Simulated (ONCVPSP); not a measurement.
## actinium: ONCV pseudisation with PBE, scalar-relativistic reference atom.

Ac, optimised norm-conserving Vanderbilt (ONCV), made with ONCVPSP 4.0.1 (PBE, scalar-relativistic). Core [Xe] 4f14 5d10, reference 6s2 6p6 6d1 (charge +2). Waves: 6s: rc 1.55 bohr, ncon 3, nbas 6, qcut 4 1/bohr, 2 projectors, debl 1.7 Ha; 6p: rc 2.05 bohr, ncon 4, nbas 8, qcut 4.7 1/bohr, 2 projectors, debl 3.1 Ha; 6d: rc 3.85 bohr, ncon 3, nbas 8, qcut 4.7 1/bohr, 2 projectors, debl 3.4 Ha; f scattering state at 0.12 Ha: rc 3.05 bohr, ncon 3, nbas 7, qcut 4 1/bohr, 2 projectors, debl 4 Ha. Local part: polynomial inside 1.50 bohr (lpopt 5, dvloc0 6 Ha). Core correction: Teter function, fcfact 2.5, rcfact 1.25.

In the s channel the program set the typed energies aside and used -1.951, 0.250 Ha. In the f channel the program set the typed energies aside and used -0.446, 3.554 Ha.

Poles of the logarithmic derivatives, all-electron (AE) and pseudo (PS). s: poles at 1.6 (AE) and 1.6, 2.8 (PS) Ha. p: poles at 0.3 (AE) and 0.3 (PS) Ha. d: poles at -0.3, 1.3, 3.9 (AE) and -0.3, 1.3, 3.8 (PS) Ha. f: poles at -0.3, 1.5, 4.8 (AE) and -0.3, 4.0 (PS) Ha. Test radii: s 1.58, p 2.08, d 3.91, f 3.10 bohr.

* Cutoffs needed: 32 Ha and 53 Ha (the cutoffs (Ha) at which the residual kinetic energy of the hardest occupied pseudo-wave falls to 1 and 0.1 mHa per electron)
* Ghost test: no bound ghost flagged; GHOST(+) flagged for s at 71.4 eV, f at 113.9 eV, p at 160.5 eV
* Largest excitation error: -30 meV (all-electron minus pseudo) for 6s1 6p6 6d1 7s2, out of 4 test configurations
* rms error of d²Exc/dni dnj: 4.99 mHa without and 2.06 mHa with the model core

The ONCVPSP run behind this took 9.2 s (wall time) on one thread (processor not recorded).
